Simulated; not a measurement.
Isolated molecules relaxed with PBE0-D4/def2-TZVP; ΔE leaves out vibrations. CCSD(T)/CBS is the MP2 limit (def2-TZVPP, def2-QZVPP) plus CCSD(T) − MP2 in def2-TZVPP, frozen cores. This one scheme is used for every species. DFT in def2-TZVPP. No spin–orbit coupling; open shells (•) take unrestricted orbitals. def2 core potentials past Kr. For I outer-core shells are correlated without core-valence functions, which leaves a few kJ/mol of doubt a bond.

`C[Si](Cl)(Cl)I` → `[CH3]`• + `Cl[Si](Cl)I`•  (homolysis of the C–Si bond)

Question: What is ΔE at CCSD(T)/CBS? (Best estimate.)

Answer: Computed: +400.9 kJ/mol.

Question: What do these levels give: ωB97M-V, r2SCAN, PBE0, r2SCAN0, BHLYP, CAM-B3LYP? (An estimate is asked.)

Answer: The calculation gave: ωB97M-V 403.0, r2SCAN 360.5, PBE0 373.3, r2SCAN0 363.2, BHLYP 362.3, CAM-B3LYP 373.3 kJ/mol.

Question: What do rigid-rotor, harmonic-oscillator terms from PBE0-D4/def2-TZVP frequencies (298.15 K, 1 bar) make of the CCSD(T)/CBS value? (An estimate is asked.)

Answer: The calculation gave: ΔZPE = -20.0 kJ/mol, ΔH = +386.0 kJ/mol, ΔS = 165 J/(mol·K), ΔG = +336.7 kJ/mol. Open shells count their whole term as degenerate.

Largest T1 diagnostic among the species: 0.012.

From PBE to PBE0 (25 % exact exchange), in def2-TZVPP and without D4, ΔE moves by +7.3 kJ/mol. At CCSD(T), def2-SVP lies −21.4 kJ/mol from the extrapolated value and def2-TZVPP −10.1 kJ/mol: correlation converges slowly with the basis, and small sets miss more of it in the bonded molecule than in its fragments. The D4 term adds +15.4 kJ/mol with B3LYP and +8.4 kJ/mol with PBE0; it sums over pairs of atoms, weighted by their polarisabilities, and B3LYP, whose exchange is more repulsive, gets the larger term.

B3LYP here is the variant with VWN-RPA as its local correlation; programs differ in this.

Wall times of runs on species here (4 to 8 atoms): PBE0-D4/def2-TZVPP single point (3 runs), 0.35 to 3.7 s each on 2 to 4 threads; wB97M-V/def2-TZVPP single point (3 runs), 1.4 to 7.5 s each on 2 to 4 threads; MP2/def2-QZVPP single point (2 runs), 3.4 to 13 s each on 4 threads; CCSD(T)/def2-TZVPP single point (3 runs), 1.1 to 99 s each on 2 to 4 threads. They ran on AMD EPYC 9R45 or Intel Xeon Platinum 8581C (where recorded). Some hosts were shared with other jobs. The program was a development build.
